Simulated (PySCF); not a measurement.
C₂H₈AlFSi, SMILES [CH3][Al]([CH3])[SiH2]F. Atoms are numbered in the order given.

```xyz
13

Si     1.4677     0.5992    -0.1572
F      2.3411    -0.7171     0.3110
Al    -0.9034    -0.0027    -0.0167
C     -2.2561     1.4033    -0.2006
C     -1.3617    -1.8866     0.2473
H      1.9279     0.9647    -1.5358
H      1.8800     1.7368     0.7258
H     -2.0857     2.0154    -1.1039
H     -3.2862     1.0135    -0.2459
H     -2.2052     2.1030     0.6538
H     -2.1972    -2.0207     0.9556
H     -0.5066    -2.4859     0.5994
H     -1.6932    -2.3274    -0.7115
```

Coordinates come from a ωB97X-D3(BJ)/def2-SVP optimisation. The structure was generated by enumeration; whether it is a known compound was not checked. One conformer was computed; it need not be the lowest.

All values below come from r2SCAN/def2-TZVP in PySCF.

ESP charges are fitted to the potential on shells at 1.4 to 2.0 van der Waals radii. Atomic charges (e):

```
atom  meta-Löwdin  Löwdin  Mulliken    IAO  ESP fit
----  -----------  ------  --------  -----  -------
Si1             …    0.10      0.28   0.65     0.07
F2          -0.52   -0.05     -0.36  -0.55    -0.22
Al3             …    0.20      0.60   0.86     0.84
C4          -0.67   -0.50     -0.60  -0.83    -0.84
C5          -0.66   -0.50     -0.59  -0.82    -0.69
H6          -0.10   -0.04     -0.06  -0.13    -0.05
H7          -0.10   -0.04     -0.06  -0.13    -0.05
H8              …    0.14      0.13   0.16     0.16
H9              …    0.13      0.13   0.15     0.19
H10             …    0.14      0.13   0.16     0.17
H11             …    0.14      0.13   0.16     0.15
H12             …    0.14      0.14   0.16     0.13
H13             …    0.14      0.13   0.16     0.14
```

Task: Some entries are withheld; supply them. (Estimate from the structure and the level; the computed values follow.)

Result: 
- Si1, meta-Löwdin: 0.57
- Al3, meta-Löwdin: 0.69
- H8, meta-Löwdin: 0.13
- H9, meta-Löwdin: 0.13
- H10, meta-Löwdin: 0.13
- H11, meta-Löwdin: 0.13
- H12, meta-Löwdin: 0.13
- H13, meta-Löwdin: 0.13
